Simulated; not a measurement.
C6H15NSi, SMILES `C=CN([SiH3])C(C)(C)C`, 23 atoms. The species carries charge 0 and has multiplicity 1. Hardware: A = 4 threads of an AMD EPYC 7R13 on a shared host; B = 4 threads of an AMD EPYC 7R13 on a shared host and a share of an NVIDIA H100 80 GB. Correlated methods freeze the cores. Open-shell runs search over several starts.

Question: Give the basis size and wall time and peak host memory of each of these runs. UKS ωB97M-V/def2-TZVPP energy of the cation [B]; UKS ωB97X-V/def2-TZVPP energy of the cation [B]; UKS PBE-D4/def2-TZVPP energy of the cation [B]; RHF-CCSD(T)/def2-SVP energy [B]; UKS B2PLYP (frozen core)/def2-TZVPP energy of the cation [B]; RKS PBE0-D4/def2-TZVP relaxation (11 steps) [B]; RHF-MP2/def2-QZVPP energy [B]; RHF-CCSD(T)/def2-TZVPP energy [B]; UKS r2SCAN-D4/def2-TZVPP energy of the cation [B]; RKS ωB97M-V/def2-SVP energy [A]; UKS PBE0-D4/def2-TZVPP energy of the cation [B]; RKS PBE0-D4/def2-SVP energy [A]. (Estimate.)

Answer: the program gave: Other jobs shared the machine, so times are rough.

```json
{"level": "RKS PBE0-D4/def2-SVP", "job": "energy [A]", "functions": "191", "wall time": "3 s", "peak host memory (GiB)": "1"}
{"level": "RHF-CCSD(T)/def2-SVP", "job": "energy [B]", "functions": "191", "wall time": "3.9 s", "peak host memory (GiB)": "1"}
{"level": "UKS PBE-D4/def2-TZVPP", "job": "energy of the cation [B]", "functions": "469", "wall time": "7.5 s", "peak host memory (GiB)": "1.1"}
{"level": "UKS PBE0-D4/def2-TZVPP", "job": "energy of the cation [B]", "functions": "469", "wall time": "7.5 s", "peak host memory (GiB)": "1.1"}
{"level": "RHF-MP2/def2-QZVPP", "job": "energy [B]", "functions": "919", "wall time": "8.5 s", "peak host memory (GiB)": "1.6"}
{"level": "UKS r2SCAN-D4/def2-TZVPP", "job": "energy of the cation [B]", "functions": "469", "wall time": "8.5 s", "peak host memory (GiB)": "1.2"}
{"level": "RKS ωB97M-V/def2-SVP", "job": "energy [A]", "functions": "191", "wall time": "9.5 s", "peak host memory (GiB)": "1"}
{"level": "UKS B2PLYP (frozen core)/def2-TZVPP", "job": "energy of the cation [B]", "functions": "469", "wall time": "11 s", "peak host memory (GiB)": "2.7"}
{"level": "UKS ωB97M-V/def2-TZVPP", "job": "energy of the cation [B]", "functions": "469", "wall time": "11 s", "peak host memory (GiB)": "1.4"}
{"level": "UKS ωB97X-V/def2-TZVPP", "job": "energy of the cation [B]", "functions": "469", "wall time": "12 s", "peak host memory (GiB)": "1.4"}
{"level": "RKS PBE0-D4/def2-TZVP", "job": "relaxation (11 steps) [B]", "functions": "344", "wall time": "22 s", "peak host memory (GiB)": "0.99"}
{"level": "RHF-CCSD(T)/def2-TZVPP", "job": "energy [B]", "functions": "469", "wall time": "42 s", "peak host memory (GiB)": "1"}
```
